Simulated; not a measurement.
`C=C[SiH2][Si](O)(O)F` + CH₃NH₂ → `C=C[SiH2]CN` + `O[SiH](O)F`  (formal exchange of groups at the Si–Si bond)

Isolated molecules relaxed with PBE0-D4/def2-TZVP; ΔE leaves out vibrations. CBS: MP2 limit from def2 TZ/QZ plus the TZ coupled-cluster correction, frozen cores. This one scheme is used for every species. Functionals use def2-TZVPP. One conformer a species, not always the lowest.

```tsv
level	ΔE (eV)
B2PLYP	0.02
r2SCAN	0.07
PBE0	0.11
HF/def2-QZVPP	-0.03
```

Question: What does CCSD(T)/CBS give? (Estimate.)

Answer: the program gave: +0.03 eV. The listed levels differ from it by -0.01, 0.04, 0.08, -0.06 eV.

Largest T1 diagnostic among the species: 0.013.

The D4 term adds +0.05 eV with B3LYP and +0.03 eV with PBE0; it sums over pairs of atoms, weighted by their polarisabilities, and B3LYP, whose exchange is more repulsive, gets the larger term.

B3LYP here is the variant with VWN-RPA as its local correlation; programs differ in this.

CCSD(T)/CBS has its own doubt, a few kJ/mol and more with outer-core shells, so smaller differences from it don't rank the levels.

Wall times of runs on species here: PBE0-D4/def2-TZVP vibrational analysis (3 runs), 25 s to 6.5 min each. They ran on 2 to 4 threads (processor not recorded). Development build of the program.
